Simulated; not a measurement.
Program: an electronic-structure code.

The input (input.yaml):

```yaml
crystal:
  periodic: [false, false, false]
  atoms:
    - { symbol: C, position_ang: [-1.8457, 1.2704, 0.1703] }
    - { symbol: "N", position_ang: [-1.2308, 0.4902, -0.5707] }
    - { symbol: C, position_ang: [0.1601, 0.8347, -0.7078] }
    - { symbol: S, position_ang: [1.3396, 0.3357, 0.6702] }
    - { symbol: Si, position_ang: [1.2673, -1.817, 0.4744] }
    - { symbol: H, position_ang: [-2.9723, 1.1686, 0.3159] }
    - { symbol: H, position_ang: [-1.4257, 2.1989, 0.6595] }
    - { symbol: H, position_ang: [0.6084, 0.4085, -1.6302] }
    - { symbol: H, position_ang: [0.3207, 1.933, -0.7822] }
    - { symbol: H, position_ang: [2.2961, -2.3596, 1.4335] }
    - { symbol: H, position_ang: [-0.0731, -2.3531, 0.889] }
    - { symbol: H, position_ang: [1.6323, -2.1653, -0.8879] }
basis:
  gaussian: { orbitals: "6-31G" }
hamiltonian:
  xc: pbe
  dispersion: d4
neb:
  order_check: false
  images: 5
  f_tol: 0.03
  max_iterations: 8
  final_atoms:
    - { symbol: C, position_ang: [-1.8457, 1.2704, 0.1703] }
    - { symbol: "N", position_ang: [-1.2308, 0.4902, -0.5707] }
    - { symbol: C, position_ang: [0.1601, 0.8347, -0.7078] }
    - { symbol: S, position_ang: [1.3396, 0.3357, 0.6702] }
    - { symbol: Si, position_ang: [1.2673, -1.817, 0.4744] }
    - { symbol: H, position_ang: [-2.9723, 1.1686, 0.3159] }
    - { symbol: H, position_ang: [-1.4257, 2.1989, 0.6595] }
    - { symbol: H, position_ang: [0.6084, 0.4085, -1.6302] }
    - { symbol: H, position_ang: [0.3207, 1.933, -0.7822] }
    - { symbol: H, position_ang: [2.2961, -2.3596, 1.4335] }
    - { symbol: H, position_ang: [-0.0731, -2.3531, 0.889] }
    - { symbol: H, position_ang: [1.6323, -2.1653, -0.8879] }
  initial_path: idpp
```

Run as:

```bash
$ dft run input.yaml --threads 1 --pin off --max-ram 2048MiB --backend cpu --events-out ev --progress --plain --runs-dir out
```

**Question.** What does the program answer?

**Answer.** The input was rejected before any iteration.

```
Error: invalid value for `neb.final_atoms`: is identical to crystal.atoms — the two endpoints must differ for a path to exist
```

Cost: the PBE-D4/6-31G path search behind this (12 atoms in its input) lasted 0.04 s of wall time on one thread of Intel Xeon at 2.7 GHz. The host was shared, and the program was a development build.
